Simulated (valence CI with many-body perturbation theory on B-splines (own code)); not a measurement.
## Rf32+: key properties

Level of theory: configuration interaction combined with many-body perturbation theory (CI+MBPT): four valence electrons over a frozen Dirac-Fock core [Xe] 4f14, a basis of 7 s, 7 p, 8 d, 6 f, 4 g, 1 h functions for each j, with the one-electron correlation potential Σ1, the two-electron term Σ2, the three-electron term Σ3, Breit, model QED; selected CI, second order for the rest, scaled by the run's own slope (own B-spline code, finite nucleus).

No measured spectrum was set against this ion. As an estimate, large intervals hold to a few tenths of a per cent, small ones and those within an open d or f shell to about a per cent. The list stops below the first excitations out of the core.

Levels are named by their leading jj configuration (3d3/2^4 stands for four electrons in 3d with j = 3/2), which in mixed levels can hold well under half, so a name can repeat and another be missing.

Rates and lifetimes use the calculated energies. Strong lines usually hold to 10 to 20 %, long lifetimes can be off by a factor of two.

Question: What is the ground level?

Answer: (5d3/2^4) J=0, composition 61 % 5d4 3P + 25 % 5d4 5D + 15 % 5d4 1S.

Question: How well does LS coupling describe the low levels?

Answer: Among the lowest 20 levels the leading LS term, summed over configurations, holds 49 % on average. For single configurations the figures are 48 % in LS and 98 % in jj coupling. Terms mix most in the J = 4 level at 25.78 eV, where the leading one holds 28 %.

Question: What is the ionisation energy?

Answer: 1037.2 eV; NIST lists 1036 ± 4 eV (theoretical).

Question: Name the longest-lived excited levels whose lifetime is computed, and their main decay.

Answer: (5d3/2^3 5d5/2) J=3 at 27.29 eV lives 57.9 ms, mostly by M1 to (5d3/2^3 5d5/2) J=4. The lifetime of (5d3/2^3 5d5/2) J=4 is too uncertain to give, and may be longer.

Cost: the calculation behind this took 1.8 min on one thread of Intel Xeon at 2.3 GHz. The host was shared with other jobs, which can slow a run.
